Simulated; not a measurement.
Values are calculated unless marked as measured or tabulated.
Initial-state core-level shifts of the protactinium ion Pa+ when its valence configuration changes from [Rn] 5f2 7s2. Level of theory: scalar-relativistic Kohn-Sham, PBE, spin-polarised, spherical densities, finite nucleus; open shells are filled with parallel spins first (spin-orbit coupling, left out, can overturn this in heavy ions); Fermi nuclear charge, rms radius 5.6995 fm (a radial shooting solver on a logarithmic mesh with Libxc functionals). Shifts are changes of the shell-averaged eigenvalues in eV (positive: less bound); the change of the density at the nucleus, which sets a Mossbauer isomer shift, is in e/bohr^3, on a base of 6.298e+06.

5f1 6d1 7s2: 2s -4.729; 2p -4.707; 4p -5.000; 5s -4.915; density at nucleus +112.3
5f2 7s1 7p1: 2s -1.239; 2p -1.238; 4p -1.242; 5s -1.238; density at nucleus -164.4
7s2 7p2: 2s -16.122; 2p -16.069; 4p -16.599; 5s -16.278; density at nucleus +346.3
5f3 7s1: 2s +5.238; 2p +5.222; 4p +5.430; 5s +5.404; density at nucleus -257.4
5f1 7s2 7p1: 2s -7.705; 2p -7.681; 4p -7.935; 5s -7.825; density at nucleus +160.5
5f4: 2s +8.816; 2p +8.788; 4p +9.158; 5s +9.150; density at nucleus -457.6
5f2 7p2: 2s -2.481; 2p -2.479; 4p -2.481; 5s -2.473; density at nucleus -342.7
7s1.5 7p2.5: 2s -16.646; 2p -16.593; 4p -17.127; 5s -16.802; density at nucleus +227.8
5f2 6d1 7s1: 2s +1.395; 2p +1.396; 4p +1.358; 5s +1.355; density at nucleus -179.3

Timing: 10 timed runs behind this needed 0.35 to 0.41 s of wall time each (median 0.36 s), on one thread (processor not recorded).
